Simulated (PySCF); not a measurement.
Bond length, frequency and bond energy of FmH by level of theory

State: quartet, about 12.0 electrons in the 5f shell (Mulliken), real f orbitals that mix terms. Set-up: PySCF, spin-free X2C with a Gaussian nucleus, basis sets Fm cc-pVDZ-X2C, H cc-pVDZ-DK. De refers to Fm (5f12 7s2) + H in their high-spin ground configurations, without counterpoise correction. The functionals are run spin-unrestricted. A positive dipole means Fm(−)H(+).

| Level | Re (Å) | ωe (cm⁻¹) | De (eV) | μ (D) | CPU s a point (SCF and correlation, without the integrals) |
| --- | --- | --- | --- | --- | --- |
| UHF | 2.150 | 1200 | n/a | -3.36 | 2.9 |
| UHF-MP2 | 2.048 | 1256 | n/a | n/a | 5.1 |
| UHF-SCS-MP2 | 2.071 | 1244 | n/a | n/a | n/a |
| PBE | 2.071 | 1168 | 1.31 | -2.69 | 5.5 |
| PW91 | 2.065 | 1180 | 1.34 | -2.73 | 3.9 |
| r²SCAN | 2.059 | 1221 | 1.55 | -2.98 | 7.2 |
| TPSSh | 2.067 | 1219 | 1.59 | -2.99 | 8.9 |
| PBE0 | 2.076 | 1202 | 1.28 | -3.00 | 9.3 |
| LC-ωPBE | 2.068 | 1258 | 1.42 | -3.22 | 28 |

Task: What does a quarter of exact exchange do here, going from PBE to PBE0?

Result: PBE0 less PBE: +0.5 pm in Re, +2.9 % in ωe, -0.03 eV in De. Exact exchange removes part of the self-interaction that spreads semilocal densities, and in most molecules shortens and stiffens the bond and lowers De; here Re goes the other way.

Task: What does the step from GGA to meta-GGA do here, going from PBE to r²SCAN?

Result: r²SCAN less PBE: -1.2 pm in Re, +4.5 % in ωe, +0.24 eV in De. 

Task: What does second-order correlation do here, going from UHF to UHF-MP2?

Result: UHF-MP2 less UHF: -10.2 pm in Re, +4.7 % in ωe. Correlation nearly always deepens the well. The bond shortens, as in weak, metallic or heavy-atom bonds, where dispersion and the correlation of outer-core electrons pull the atoms together.

Correlated steps freeze 34 core orbitals. These are scalar-relativistic numbers at best; spin–orbit coupling would shift them, the dissociation energy most. Counting both spins, an empty level lies below a filled one in some of these solutions, because spin and occupation are held. With d or f electrons several states lie close, and the lowest PBE0 determinant need not be the measured ground state.

The whole job (state search and all levels along the bond) took about 25 min on 2 threads of Arm Neoverse V1 (shared host), peak memory 5.6 GiB.
